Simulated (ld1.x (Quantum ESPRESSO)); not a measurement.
**Building the PAW potential for Lu (BLYP, fully relativistic).**

Lu, PAW, made with ld1.x (Quantum ESPRESSO) 7.5 (BLYP, fully relativistic). Core [Kr] 4d10, reference 4f14 5s2 5p6 5d1 6s1 6p0 (charge +1). Waves: 5s (bound): rcut 1.70, rcutus 2.10 bohr; 6s (bound): rcut 1.70, rcutus 2.10 bohr; 5p (bound): rcut 1.80, rcutus 2.05 bohr; 6p (bound, empty): rcut 1.80, rcutus 2.05 bohr; 5d (bound): rcut 1.50, rcutus 2.05 bohr; 5d channel at -0.05 Ry: rcut 1.50, rcutus 2.05 bohr; 4f (bound): rcut 1.15, rcutus 1.30 bohr; 4f channel at 0.95 Ry: rcut 1.15, rcutus 1.30 bohr. Local part: all-electron potential smoothed inside 1.70 bohr (lloc = -1). Core correction: Bessel-smoothed model core, default radius (core density twice the valence density). Augmentation charge: PSQ, inside the norm-conserving radii.

Open shells are filled in proportion to 2j + 1 (rel_dist='average').

All-electron outer shells of the reference configuration (BLYP, scalar-relativistic, ld1.x):

```tsv
shell	level (eV)	outermost node (bohr)	outermost maximum (bohr)
4p	-364.57	0.25	0.47
4d	-198.37	0.23	0.48
5s	-67.61	0.57	1.04
5p	-38.20	0.61	1.19
4f	-16.13	–	0.47
6s	-10.24	1.41	2.89
5d	-7.83	0.68	1.80
6p	-6.01	1.71	3.81
```

Task: Tests: 4f14 5s2 5p6 5d1 6s2 6p0; 4f14 5s2 5p6 5d1 6s0 6p0; 4f14 5s2 5p6 5d0 6s0 6p0; 4f14 5s2 5p6 5d1 6s0 6p2; 4f14 5s2 5p6 5d2 6s1 6p0; 4f13 5s2 5p6 5d2 6s1 6p0; 4f14 5s1 5p6 5d1 6s2 6p0. Which has the largest error in its energy relative to the reference configuration, and how large is it?

Result: 4f13 5s2 5p6 5d2 6s1 6p0, with -40 meV (all-electron minus pseudo) on +11.15 eV.

The ghost test of this file was not conclusive.

Cost: the run behind this took 4.9 s of wall time on one thread (processor not recorded).
